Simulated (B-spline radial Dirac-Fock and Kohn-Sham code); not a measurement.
# Photoabsorption cross section of Li²⁺ by shell

System: Li²⁺ in the configuration 1s1.

Input of the calculation (task.json; shells as n, l, electrons):

```json
{"items": [{
  "Z": 3,
  "q": 2,
  "cfg": [[1, 0, 1]],
  "A": 7,
  "rrms": 2.444,
  "do": ["binding", "quiet", "photo"],
  "hv": [21.22, 54.3, 80, 111.0, 185.0, 368.0, 400, 4000, 8620.0, 9251.7, 17479.3, 31000.0, 40000, 80900.0, 100000, 162000.0]
}]}
```

Launch: `python xray_run.py task.json out`

The computed values come from an atomic code on a B-spline grid: relativistic photoionisation of the one electron in the potential of the finite nucleus, all multipoles.

Computed thresholds (eV): K 122.5.

| photon energy (eV) | total (b) | K (%) |
| --- | --- | --- |
| 185 | 227800 | 100.0 |
| 368 | 31890 | 100.0 |
| 400 | 24950 | 100.0 |
| 4000 | 18.54 | 100.0 |
| 8620 | 1.468 | 100.0 |
| 9251.7 | 1.160 | 100.0 |
| 17479.3 | 0.1371 | 100.0 |
| 31000 | 0.01974 | 100.0 |
| 40000 | 0.008309 | 100.0 |
| 80900 | 0.0007616 | 100.0 |
| 100000 | 0.0003724 | 100.0 |
| 162000 | 7.448e-05 | 100.0 |

Question: With what power of the photon energy does the total fall between 100000 and 162000 eV?

Answer: As E^-3.34. The non-relativistic Born limit for an s electron far above threshold is E^-3.5; near threshold and at relativistic energies the fall is slower.
